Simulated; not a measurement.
Reactions of `[SiH3][S][AlH][SH]`.

Program: an electronic-structure code. Geometries: PBE0-D4/def2-TZVP. ΔE: electronic, gas phase. CCSD(T)/CBS is the MP2 limit (def2-TZVPP, def2-QZVPP) plus CCSD(T) − MP2 in def2-TZVPP, frozen cores. This one scheme is used for every species. DFT in def2-TZVPP. Each species was taken in one conformer, which may not be the lowest. Close contacts that the SMILES don't draw, and that count in the energies: H···Al 2.00 Å in `N[SiH2][AlH][S][SiH3]`.

```tsv
reaction	ωB97M-V (kJ/mol)	B2PLYP (kJ/mol)	HF/CBS(def2) (kJ/mol)	PBE0-D4 (kJ/mol)
`[SiH3][S][AlH][SH]` + `N[SiH3]` → `N[SiH2][AlH][S][SiH3]` + H₂S	118	126	149	102
`[SiH3][S][AlH][SH]` + `C[SiH3]` → `[SiH3][CH2][AlH][S][SiH3]` + H₂S	100	106	111	102
`[SiH3][S][AlH][SH]` + `NCF` → `FC[NH][AlH][SH]` + `[SiH3]S`	35	31	27	43
`[SiH3][S][AlH][SH]` + `N[SiH2]N` → `N[SiH2][AlH][S][SiH3]` + `NS`	284	294	319	264
`[SiH3][S][AlH][SH]` + `FC([SiH3])[SiH2]S` → `F[CH]([SiH3])[AlH][SH]` + `[SiH3]S[SiH2]S`	51	53	60	51
`[SiH3][S][AlH][SH]` + `C[NH][AlH][F]` → `C[N]([SiH3])[AlH][F]` + `[SH][AlH][SH]`	11	10	6	19
`[SiH3][S][AlH][SH]` + H–F → `[F][AlH][S][SiH3]` + H₂S	-72	-77	-89	-59
`[SiH3][S][AlH][SH]` + `CC#CCC` → `C[CH2][AlH][SH]` + `CC#CS[SiH3]`	147	145	162	146
```

**Question.** Give the CCSD(T)/CBS values in the same order. (An estimate is asked.)

**Answer.** Computed: 118, 101, 37, 289, 53, 12, -67, 151 kJ/mol.

Largest T1 diagnostic: 0.012, for `F[CH]([SiH3])[AlH][SH]`.

Wall times of runs on species here (2 to 14 atoms): PBE0-D4/def2-TZVPP single point (22 runs), 0.15 to 8.5 s each on 2 to 4 threads; CCSD(T)/def2-TZVPP single point (22 runs), 0.25 s to 20 min each on 2 to 4 threads, plus one NVIDIA H100 GPU for one of the runs. They ran on various AMD EPYC, Arm Neoverse and Intel Xeon processors (where recorded). Some hosts and some GPUs were shared, so the times are rough. The program was a development build.
